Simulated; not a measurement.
Basis sets compared for GaMe2(AsH2) (C2H8AsGa). Total charge 0; singlet. Geometry PBE-D4/def2-SVP. The program on 2 threads of AMD EPYC 7R13 on a shared host; times are rough, and most runs start from earlier orbitals.

```csv
atom,x (Å),y (Å),z (Å)
Ga1,0.1483,-0.0827,0.0151
C2,-1.3978,-1.2452,-0.4407
H3,-1.0512,-2.2857,-0.6126
H4,-1.9382,-0.8971,-1.3430
H5,-2.1100,-1.2799,0.4096
C6,0.6215,1.4984,-1.0906
H7,1.4753,2.0737,-0.6849
H8,-0.2565,2.1723,-1.1778
H9,0.8753,1.1639,-2.1192
As10,1.6036,-0.7330,1.8793
H11,1.6340,0.7152,2.4032
H12,0.3958,-1.1000,2.7616
```

Binding counts from free atoms (Ga doublet, C triplet, H doublet, As quartet) in the same basis, without a counterpoise term.

```tsv
level	functions	energy (Eh)	HOMO (eV)	LUMO (eV)	binding per atom (eV)	wall time
PBE-D4/def2-SVP	132	-4240.4458	-5.61	-1.69	3.38	1.5 s
PBE0-D4/def2-SVP	132	-4240.5729	-6.66	-0.94	3.35	2.6 s
```

Estimate the rows for PBE-D4/def2-TZVP, PBE0-D4/def2-TZVP.


| level | functions | energy (Eh) | HOMO (eV) | LUMO (eV) | binding per atom (eV) | wall time |
| --- | --- | --- | --- | --- | --- | --- |
| PBE-D4/def2-TZVP | 206 | -4241.0615 | -5.69 | -1.77 | 3.37 | 2.6 s |
| PBE0-D4/def2-TZVP | 206 | -4241.1831 | -6.70 | -0.99 | 3.34 | 4.6 s |
